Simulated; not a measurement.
The radium ion Ra+, 87 electrons, occupied as [Rn] 7s1.

All-electron calculation, scalar-relativistic Kohn-Sham, exchange-only LDA, spin-polarised, spherical densities, finite nucleus; open shells are filled with parallel spins first (spin-orbit coupling, left out, can overturn this in heavy ions); Fermi nuclear charge, rms radius 5.7211 fm. Program: a radial shooting solver on a logarithmic mesh with Libxc functionals.

Energy parts (hartree):
| part | energy |
|---|---|
| total | -24940.7784 |
| kinetic | 28801.7231 |
| electron-nucleus | -62707.2205 |
| Hartree | 9378.7329 |
| exchange | -414.0139 |

Orbitals (lengths in bohr, moments of r in powers of bohr; r(max) is where P^2 peaks; r(90%) holds 90 % of the orbital's charge):
orbital  occ.  eigenvalue (hartree)    r(max)  r(90%)       <r^4>      <r>
1s up       1             -3823.554  0.008793  0.0269   2.480e-07  0.01458
1s down     1             -3823.554  0.008793  0.0269   2.480e-07  0.01458
2s up       1             -702.9231   0.05170  0.0955  0.00003469  0.06125
2s down     1             -702.9230   0.05170  0.0955  0.00003469  0.06125
2p up       3             -592.8867   0.04365  0.0922  0.00003026  0.05641
2p down     3             -592.8866   0.04365  0.0922  0.00003026  0.05641
3s up       1             -174.4610    0.1460   0.232    0.001230   0.1580
3s down     1             -174.4609    0.1460   0.232    0.001230   0.1580
3p up       3             -143.5336    0.1476   0.241    0.001422   0.1612
3p down     3             -143.5334    0.1476   0.241    0.001422   0.1612
3d up       5             -114.7145    0.1204   0.227    0.001093   0.1463
3d down     5             -114.7144    0.1204   0.227    0.001093   0.1463
4s up       1             -42.87218    0.3261   0.493     0.02562   0.3442
4s down     1             -42.87202    0.3261   0.493     0.02562   0.3442
4p up       3             -32.74565    0.3465   0.533     0.03498   0.3690
4p down     3             -32.74546    0.3465   0.533     0.03498   0.3690
4d up       5             -21.89873    0.3504   0.570     0.04495   0.3845
4d down     5             -21.89853    0.3504   0.570     0.04495   0.3845
4f up       7             -10.16641    0.3076   0.606     0.05770   0.3878
4f down     7             -10.16620    0.3076   0.606     0.05770   0.3878
5s up       1              -9.05104    0.6884    1.04      0.5056   0.7315
5s down     1              -9.05062    0.6884    1.04      0.5055   0.7315
5p up       3              -6.01557    0.7650    1.18      0.8469   0.8257
5p down     3              -6.01501    0.7650    1.18      0.8467   0.8257
5d up       5              -2.69747    0.8821    1.46       1.989   0.9970
5d down     5              -2.69662    0.8820    1.46       1.988   0.9970
6s up       1              -1.45025     1.516    2.39       14.37    1.675
6s down     1              -1.44819     1.516    2.38       14.15    1.671
6p up       3              -0.77625     1.835    3.06       38.27    2.103
6p down     3              -0.76933     1.830    3.01       35.74    2.079
7s up       1              -0.27820     3.886    6.22       644.7    4.346
7s down     0              -0.22697     3.753    6.21       645.2    4.281

The highest occupied level is 7s up at -7.570 eV. The density falls to 0.001 e/bohr^3 at r = 4.80 bohr. Summed over all electrons, <r^2> = 79.97 bohr^2, which gives a Langevin (diamagnetic) susceptibility term of -63.3 x 10^-6 cm^3/mol. The spin density at the nucleus is 99.3 e/bohr^3 (1s 0.3, 2s 0.1, 3s 0.0, 4s 0.0, 5s -0.2, 6s -2.3, 7s 101.4).

Time and hardware: the run behind this needed 0.31 s (wall time) on one thread (processor not recorded).
